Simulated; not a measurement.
Values are calculated unless marked as measured or tabulated.
Species: Bk I. Configuration: [Rn] 5f9 7s2 (the NIST ground configuration).

Code: a radial shooting solver on a logarithmic mesh with Libxc functionals. Model: scalar-relativistic Kohn-Sham, exchange-only r2SCAN, spin-unpolarised, spherical densities, finite nucleus; meta-GGA in the generalised Kohn-Sham scheme; Fermi nuclear charge, rms radius 5.82 fm (estimated from 0.836 A^(1/3) + 0.57 fm).

Energy parts (hartree):
total: -32045.6676
kinetic: 38548.7221
electron-nucleus: -81919.5452
Hartree: 11838.8809
exchange: -513.7253

Orbitals (lengths in bohr, moments of r in powers of bohr):
| orbital | occ. | eigenvalue (hartree) | <r> |
|---|---|---|---|
| 1s | 2 | -4858.370 | 0.01260 |
| 2s | 2 | -928.7412 | 0.05283 |
| 2p | 6 | -756.6145 | 0.04999 |
| 3s | 2 | -239.0206 | 0.1364 |
| 3p | 6 | -191.6750 | 0.1419 |
| 3d | 10 | -153.7343 | 0.1295 |
| 4s | 2 | -63.06578 | 0.2937 |
| 4p | 6 | -47.57961 | 0.3184 |
| 4d | 10 | -33.05204 | 0.3296 |
| 4f | 14 | -18.10524 | 0.3216 |
| 5s | 2 | -14.31369 | 0.6037 |
| 5p | 6 | -9.43248 | 0.6809 |
| 5d | 10 | -4.52823 | 0.7899 |
| 6s | 2 | -2.01307 | 1.338 |
| 6p | 6 | -0.87416 | 1.685 |
| 7s | 2 | -0.12411 | 4.189 |
| 5f | 9 | -0.09132 | 1.249 |

The highest occupied level is 5f at -2.485 eV. The density falls to 0.001 e/bohr^3 at r = 5.21 bohr. Summed over all electrons, <r^2> = 96.50 bohr^2, which gives a Langevin (diamagnetic) susceptibility term of -76.4 x 10^-6 cm^3/mol. For comparison, the ionisation energy in NIST's Atomic Spectra Database is 6.198 eV (measured). In exact Kohn-Sham theory the highest level is minus the ionisation energy, but local and semilocal functionals leave it too shallow, through self-interaction and a potential that decays too fast; potentials with the right tail come closer.

Beside tabulated values, note that spin-unpolarised runs miss the spin-polarisation part of the exchange energy of open shells, and scalar-relativistic runs lack spin-orbit coupling.

Run time: the calculation behind this took 0.16 s of wall time on one thread (processor not recorded).
